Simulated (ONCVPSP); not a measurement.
Pseudopotential generation for Pu (Z = 94): ONCV, PBE, scalar-relativistic.

```
Element                 : plutonium (Pu)
Generator               : ONCVPSP 4.0.1
Type                    : optimised norm-conserving Vanderbilt (ONCV)
Functional              : PBE
Relativity              : scalar-relativistic
Frozen core             : [Xe] 4f14 5d10 6s2
Valence charge          : 14
Reference configuration : 5f6 6p6 7s0.5 (charge +1.5)
Partial waves           : 7s: rc 3.35 bohr, ncon 5, nbas 8, qcut 2.4 1/bohr, 1 projector; 6p: rc 2.15 bohr, ncon 4, nbas 7, qcut 5.8 1/bohr, 1 projector; d scattering state at 0.17 Ha: rc 3.05 bohr, ncon 3, nbas 7, qcut 3.6 1/bohr, 2 projectors, debl 2.3 Ha; 5f: rc 1.65 bohr, ncon 3, nbas 7, qcut 11 1/bohr, 2 projectors, debl 3.6 Ha
Local potential         : polynomial inside 1.50 bohr (lpopt 5, dvloc0 4 Ha)
Core correction         : polynomial model core, fcfact 0.65
```

Q: Does the generator finish with these settings?

A: No. ONCVPSP 4.0.1 stopped with "ERROR pspot: first pseudo wave function has node, program will stop": the optimised pseudo-wave of the first projector has a node, so the radial equation cannot be inverted for a potential. It happened in the s channel.

The ONCVPSP run behind this lasted 0.59 s of wall time on one thread (processor not recorded).
